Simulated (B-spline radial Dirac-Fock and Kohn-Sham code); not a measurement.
## X-ray scattering factor of In³¹⁺

System: In³¹⁺, configuration [Ne] 3s2 3p6.

Calculated with a radial finite-basis atomic code, using Dirac-Fock densities. f₀ is the Fourier transform of the spherical electron density, S the Waller-Hartree incoherent function, and s = sin θ/λ. The electron scattering factor follows from the Mott-Bethe formula f_e = 0.023934 Å⁻¹·(Z − f₀)/s².

```
s (Å⁻¹)      f₀       S  f_e (Å)
      0  18.000   0.000        –
    0.1  17.925   0.083   74.375
   0.11  17.909   0.100   61.498
   0.14  17.854   0.161   38.033
   0.16  17.809   0.210   29.161
   0.19  17.732   0.294   20.730
   0.22  17.642   0.392   15.507
   0.26  17.503   0.542   11.152
   0.31  17.300   0.758    7.895
   0.37  17.017   1.058    5.592
   0.44  16.635   1.454    4.001
   0.52  16.139   1.956    2.909
   0.61  15.521   2.564    2.153
   0.73  14.623   3.415    1.544
   0.86  13.598   4.345    1.146
   1.02  12.328   5.446    0.844
    1.2  10.972   6.582    0.632
   1.42   9.518   7.797    0.469
   1.68   8.153   9.000    0.346
   1.99   6.997  10.159    0.254
   2.35   6.113  11.222    0.186
   2.78   5.376  12.232    0.135
   3.29   4.626  13.208    0.098
```

f₀ starts at the number of electrons, 18, and has fallen to half at s ≈ 1.52 Å⁻¹. The sum of ⟨r²⟩ over the electrons is 1.020 bohr². For an ion f_e diverges as s goes to zero, because of the net charge.
